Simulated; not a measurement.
Species: Am4+. Configuration: [Xe] 4f14 5d10 5f5.5 6s1.5 6p6 (fractional occupations, a model configuration).

Calculated with a radial shooting solver on a logarithmic mesh with Libxc functionals: Dirac Kohn-Sham, PBE, spin-unpolarised, spherical densities, point nucleus; open shells fill j = l - 1/2 first.

Energy parts (hartree):
| part | energy |
|---|---|
| total | -30517.3548 |
| kinetic | 38176.1806 |
| electron-nucleus | -79370.4944 |
| Hartree | 11184.0668 |
| exchange-correlation | -507.1077 |

Orbitals (lengths in bohr, moments of r in powers of bohr; <r^-3> diverges for s and p1/2; r(max) is where P^2 peaks):
| orbital | occ. | eigenvalue (hartree) | <r^-3> | r(max) | <r^4> |
|---|---|---|---|---|---|
| 1s1/2 | 2 | -4607.636 | - | 0.007638 | 1.641e-07 |
| 2s1/2 | 2 | -872.3329 | - | 0.04615 | 0.00002192 |
| 2p1/2 | 2 | -841.7374 | - | 0.03265 | 0.00001244 |
| 2p3/2 | 4 | -676.4018 | 39730 | 0.04199 | 0.00002484 |
| 3s1/2 | 2 | -223.6169 | - | 0.1305 | 0.0007790 |
| 3p1/2 | 2 | -209.7736 | - | 0.1206 | 0.0006577 |
| 3p3/2 | 4 | -171.3511 | 9994 | 0.1391 | 0.001088 |
| 3d3/2 | 4 | -149.8420 | 1784 | 0.1067 | 0.0006825 |
| 3d5/2 | 6 | -142.1985 | 1347 | 0.1115 | 0.0007866 |
| 4s1/2 | 2 | -59.19642 | - | 0.2900 | 0.01555 |
| 4p1/2 | 2 | -52.91219 | - | 0.2858 | 0.01573 |
| 4p3/2 | 4 | -42.73157 | 2685 | 0.3212 | 0.02473 |
| 4d3/2 | 4 | -32.85313 | 452.9 | 0.3084 | 0.02545 |
| 4d5/2 | 6 | -31.00290 | 332.3 | 0.3185 | 0.02877 |
| 4f5/2 | 6 | -18.00226 | 83.71 | 0.2688 | 0.02899 |
| 4f7/2 | 8 | -17.50678 | 78.01 | 0.2732 | 0.03074 |
| 5s1/2 | 2 | -14.52088 | - | 0.5975 | 0.2691 |
| 5p1/2 | 2 | -12.02518 | - | 0.6129 | 0.3186 |
| 5p3/2 | 4 | -9.51933 | 658.2 | 0.6852 | 0.5047 |
| 5d3/2 | 4 | -5.88131 | 93.47 | 0.7339 | 0.8167 |
| 5d5/2 | 6 | -5.50655 | 67.55 | 0.7570 | 0.9345 |
| 6s1/2 | 1.5 | -3.35995 | - | 1.255 | 5.911 |
| 6p1/2 | 2 | -2.60451 | - | 1.358 | 8.902 |
| 6p3/2 | 4 | -2.15850 | 114.0 | 1.540 | 14.79 |
| 5f5/2 | 5.5 | -1.63326 | 8.840 | 0.9323 | 5.219 |
| 5f7/2 | 0 | -1.58344 | 8.067 | 0.9497 | 5.721 |

The highest occupied level is 5f5/2 at -44.443 eV. Summed over all electrons, <r^2> = 46.47 bohr^2, which gives a Langevin (diamagnetic) susceptibility term of -36.8 x 10^-6 cm^3/mol. The density falls to 0.001 e/bohr^3 at r = 3.34 bohr.

Timing: the calculation behind this took 0.28 s on one thread (processor not recorded).
